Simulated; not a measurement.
## A barrier at the coupled-cluster level

Start structure (GeH$_{8}$O$_{2}$, closed shell), relaxed at PBE0-D4/def2-TZVP:

```xyz
11
angstrom
Ge -0.5755 -0.5645 -1.6847
H -0.4676 -1.2679 -0.3186
H -0.7895 -1.6684 -2.7390
H -1.7708 0.3869 -1.6938
H 0.7354 0.1624 -1.9984
H 0.3099 1.0976 1.1772
O -0.1280 1.6778 0.5346
H 0.7383 -1.0805 1.4344
O 0.9637 -0.4223 2.0997
H 0.5227 2.3444 0.3071
H 0.4613 -0.6654 2.8814
```

The step: GeH₄ + H₂O + H₂O → GeH₄O ([OH][GeH3]) + H₂O + H₂; bonds formed: Ge1–O7, H2–H8, H6–O9; bonds broken: Ge1–H2, H6–O7, H8–O9. Basis: def2-TZVPP and def2-QZVPP; cores frozen in the correlated methods. Filled d shells of the heavier atoms are correlated. The def2 sets are not built for correlating such inner shells, so the correlated values are less sure here. Extrapolation: Hartree–Fock as exp(−7.88 √X), correlation as X^−2.97. Energies below are by CCSD(T) at an estimated basis limit (MP2 extrapolated from triple and quadruple zeta, plus CCSD(T) − MP2 in triple zeta).

Problem. What are the electronic barrier and the energy of the step, from the start structure to the end structure? (An estimate is asked for; the value comes from the calculation.)

Solution. The calculation gives: Barrier 50.00 kcal/mol; step energy 1.76 kcal/mol (uphill); reverse barrier, their difference, 48.25 kcal/mol. Barrier and step energy count from the start structure, the reverse barrier from the end structure.

The saddle point: One imaginary mode of 1388i cm⁻¹.
| pair | start (Å) | saddle (Å) | end (Å) |
| --- | --- | --- | --- |
| Ge1–O7 | 3.19 | 1.95 | 1.80 |
| H2–H8 | 2.14 | 1.08 | 0.75 |
| H6–O9 | 1.89 | 1.18 | 0.97 |
| Ge1–H2 | 1.54 | 1.85 | 3.86 |
| H6–O7 | 0.97 | 1.22 | 1.88 |
| H8–O9 | 0.96 | 1.16 | 2.48 |

Zero-point energy (harmonic, PBE0-D4): ZPE is 48.93 kcal/mol at the start and 46.70 kcal/mol at the saddle, so the barrier goes from 50.00 to 47.76 kcal/mol.

T1 diagnostic: at most 0.013.

Labels in which every atom is bracketed show which atoms are joined, not bond orders.

For scale, one of the runs: CCSD(T)/def2-TZVPP, 222 basis functions (an equivalent command: `dft run in.yaml --threads 4`). The run took 93 s on 4 CPU threads (shared host), with 3.7 GiB of host memory at its peak.
